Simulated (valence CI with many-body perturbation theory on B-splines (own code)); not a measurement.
## Ac LXXIV in brief

Level of theory: configuration interaction combined with many-body perturbation theory (CI+MBPT): six valence electrons over a frozen Dirac-Fock core [Ne], a basis of 9 s, 9 p, 8 d, 6 f, 3 g, 1 h functions for each j, with the one-electron correlation potential Σ1 (screened to all orders), the two-electron term Σ2, the three-electron term Σ3, Breit, model QED; selected single and double excitations, second order for the rest, scaled by the run's own slope (own B-spline code, finite nucleus).

The last digits are not significant, and no measured levels were compared; by estimate large intervals hold to a few tenths of a per cent, small ones and those within an open d or f shell to about a per cent. Among the levels kept, up to 1200 cm⁻¹ of a level comes from second order outside the variational space, and about a tenth of that is noise between levels of different J, which matters for small intervals.

Levels are named by their leading jj configuration (3d3/2^4 stands for four electrons in 3d with j = 3/2), which in mixed levels can hold well under half, so a name can repeat and another be missing.

Rates and lifetimes use the calculated energies. Strong lines usually hold to 10 to 20 %, long lifetimes can be off by a factor of two.

**Question.** What is the ground level?

**Answer.** (3s^2 3p1/2^2 3p3/2^2) J=2, composition 67 % 3s2 3p4 3P + 32 % 3s2 3p4 1D, g = 1.319.

**Question.** How well does LS coupling describe the low levels?

**Answer.** Among the lowest 20 levels the leading LS term, summed over configurations, holds 45 % on average. For single configurations the figures are 45 % in LS and 99 % in jj coupling. Terms mix most in the J = 2 level at 76.01 Ry, where the leading one holds 22 %.

**Question.** Name the longest-lived excited levels whose lifetime is computed, and their main decay.

**Answer.** (3s^2 3p1/2^2 3p3/2 3d3/2) J=0 at 22.81 Ry lives 376 ms, mostly by M2 to (3s^2 3p1/2^2 3p3/2^2) J=2; (3s^2 3p1/2^2 3p3/2^2) J=0 at 1.86 Ry lives 48.5 ms, mostly by E2 to (3s^2 3p1/2^2 3p3/2^2) J=2; (3s^2 3p1/2^2 3p3/2 3d5/2) J=4 at 36.16 Ry lives 28.3 ns, mostly by M1 to (3s^2 3p1/2^2 3p3/2 3d3/2) J=3.

**Question.** What is the ionisation energy?

**Answer.** 9292.3 eV; NIST lists 9290 ± 90 eV (theoretical).

**Question.** Where does the other parity begin?

**Answer.** At (3s^2 3p1/2^2 3p3/2 3d3/2) J=2, 21.95 Ry.

Timing: the run behind this took 7.6 min of wall time on one thread of Intel Xeon at 2.3 GHz. The host was shared with other jobs.
